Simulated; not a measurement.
(ClGaNMe)3 ring (C₃H₉Cl₃Ga₃N₃), relaxed as a singlet with RKS PBE-D4/def2-SVP, starting from the GFN2-xTB geometry. Force threshold 0.03 eV/Å.

Start:

```xyz
21

Ga    0.159   -1.176   -1.312
Cl   -0.588   -2.501   -2.745
N     0.521    0.629   -1.729
C     0.374    1.066   -3.125
Ga   -0.288    1.676   -0.381
Cl   -1.593    3.241   -0.848
N     0.186    1.283    1.404
C    -0.220    2.231    2.452
Ga   -0.154   -0.553    1.676
Cl   -1.217   -1.232    3.342
N     0.588   -1.753    0.428
C     0.538   -3.193    0.723
H     1.344    1.419   -3.488
H     0.044    0.243   -3.775
H    -0.348    1.889   -3.225
H    -0.917    2.991    2.072
H    -0.702    1.719    3.296
H     0.671    2.744    2.827
H     0.102   -3.763   -0.109
H    -0.054   -3.401    1.625
H     1.556   -3.558    0.891
```

Problem. Estimate the energy that the relaxation releases and the steps that it takes.

Solution. 0.77 eV, in 8 steps; 45 s on 2 threads of AMD EPYC 7R13 on a shared host and a share (18 GiB) of an NVIDIA H100 80GB HBM3. The force fell under the threshold at step 7, but the optimiser went on. No frequencies were taken in this run, so the end may be a saddle point.

Problem. Does the start keep its bonding and symmetry?

Solution. By distances, no bond broke or formed. The bond that changes most is Ga9–Cl10, from 2.09 to 2.16 Å (atoms count from 1). Point group Cs at the start, Cs at the end, both within 0.05 Å.

Problem. Predict the relaxed structure.

Solution. 
```xyz
21

Ga    0.2560   -1.2103   -1.3463
Cl    0.4311   -2.6563   -2.9473
N     0.0845    0.5758   -1.7617
C     0.1552    1.0333   -3.1564
Ga   -0.1911    1.7762   -0.3914
Cl   -0.5643    3.8553   -0.8654
N    -0.2460    1.2298    1.3674
C    -0.4372    2.2047    2.4502
Ga   -0.0688   -0.5659    1.7368
Cl   -0.2764   -1.2506    3.7796
N     0.2037   -1.8006    0.3976
C     0.3679   -3.2265    0.7130
H     1.1868    1.3304   -3.4489
H    -0.1658    0.2349   -3.8574
H    -0.4989    1.9139   -3.3267
H    -1.0783    3.0504    2.1243
H    -0.9214    1.7354    3.3316
H     0.5260    2.6395    2.7986
H    -0.0148   -3.8676   -0.1083
H    -0.1823   -3.5000    1.6374
H     1.4341   -3.5017    0.8734
```
Bond lengths (bridged metal pairs left out): 6 × Ga–N 1.84 Å; 3 × Cl–Ga 2.16 Å; 3 × C–N 1.47 Å; 9 × C–H 1.11 Å.
